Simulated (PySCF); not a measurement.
## 29Si chemical shifts

Method: σ from GIAO-PBE0/pcSseg-1, GFN2-xTB geometry, in PySCF 2.14.0 with density-fitted response routines (isolated molecule, non-relativistic, fast rotation and ring inversion assumed for equivalent nuclei, one computed conformer).

Shieldings were converted by a linear fit to measured shifts: 29Si: δ = 279.94 − 0.822σ (rms 8.9 ppm, 72 shifts, 25.8 ppm with the 6 outliers that the fit left out vs TMS, solution or neat liquid). A few per cent of atoms miss by over 2 rms, more outside the fitted compound classes.

Question: Give the 29Si shifts of `[SiH3][SiH2]Nc1ccccc1`, `C#CCN[SiH2]CC(F)(F)F`, `CC(C)[C@H](CCS)[SiH2]O`, `C=N[SiH2]CC(=C)C(F)(F)F`.

Answer: 
```json
{"compound": "[SiH3:1][SiH2:2][NH:3][c:4]1[cH:5][cH:6][cH:7][cH:8][cH:9]1", "environment": "Si2: silicon bonded to N, Si, 2 H", "δ (ppm)": "-55.7"}
{"compound": "[SiH3:1][SiH2:2][NH:3][c:4]1[cH:5][cH:6][cH:7][cH:8][cH:9]1", "environment": "Si1: silicon bonded to Si, 3 H", "δ (ppm)": "-108.1"}
{"compound": "C#CCN[SiH2]CC(F)(F)F", "environment": "silicon bonded to C, N, 2 H", "δ (ppm)": "-35.7"}
{"compound": "CC(C)[C@H](CCS)[SiH2]O", "environment": "silicon bonded to C, O, 2 H", "δ (ppm)": "-16.6"}
{"compound": "C=N[SiH2]CC(=C)C(F)(F)F", "environment": "silicon bonded to C, N, 2 H", "δ (ppm)": "-40.9"}
```

Question: Order these by 29Si shift, lowest first.
A. FC(F)=C(F)[C@@H]1CCN[SiH2]1
B. C[Si](C)(N)C#CC(F)(F)F
C. C=CO[Si@H](S)SC=C
D. CO[Si](C)(C)CCCS
E. CC[S@@](=O)C[SiH2]C(C)C

Answer: E (-43.8 ppm, silicon bonded to 2 C, 2 H), A (-33.1 ppm, silicon bonded to C, N, 2 H, in a 5-membered ring), B (-22.0 ppm, silicon bonded to 3 C, N), C (-4.0 ppm, silicon bonded to O, 2 S, H), D (5.8 ppm, silicon bonded to 3 C, O).

Time and hardware: 9 timed runs behind this (PBE0/pcSseg-1 NMR shielding; inputs of 16 to 25 atoms) took 37 s to 2.2 min of wall time each (median 65 s), on one thread of various Arm Neoverse and Intel Xeon processors (where recorded). Some hosts were shared with other jobs.
